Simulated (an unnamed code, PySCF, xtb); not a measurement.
Reaction R1 + R2 → P1, each structure at its B3LYP-D3(BJ)/def2-SVP stationary point, reached from a drawn start (curvature not checked).
R1: CF2 (SMILES F[C]F), charge 0, multiplicity 1.
R2: C2F6 (SMILES FC(F)(F)C(F)(F)F), charge 0, multiplicity 1.
P1, the non-covalent complex C2F6···CF2 (SMILES FC(F)(F)C(F)(F)F.F[C]F) (charge 0, multiplicity 1):
```xyz
11

F      1.236     0.591     0.365
C      0.245     0.348     1.221
F      0.145     1.371     2.066
F      0.521    -0.759     1.905
C     -1.092     0.173     0.459
F     -1.329     1.245    -0.292
F     -1.035    -0.905    -0.323
F     -2.085     0.020     1.331
C      1.308    -0.837    -2.720
F      0.637     0.232    -2.411
F      1.448    -1.479    -1.600
```

P less R. No zero-point or thermal terms. One arrangement of each flexible species, with no search for the lowest. No counterpoise correction.

The values were computed with the unnamed code; PySCF for the D3/D4 terms; xtb for the GFN methods. Each number belongs to the level named beside it.

Task: One of these levels gives -5.7 meV for the reaction energy. Which?
(A) HF/aug-cc-pVTZ
(B) GFN1-xTB
(C) PBE0-D4/def2-TZVPPD
(D) HF/aug-cc-pVDZ

Result: C, PBE0-D4/def2-TZVPPD. The others give -35.5 (GFN1-xTB), 53.2 (HF/aug-cc-pVDZ), 75.3 (HF/aug-cc-pVTZ)
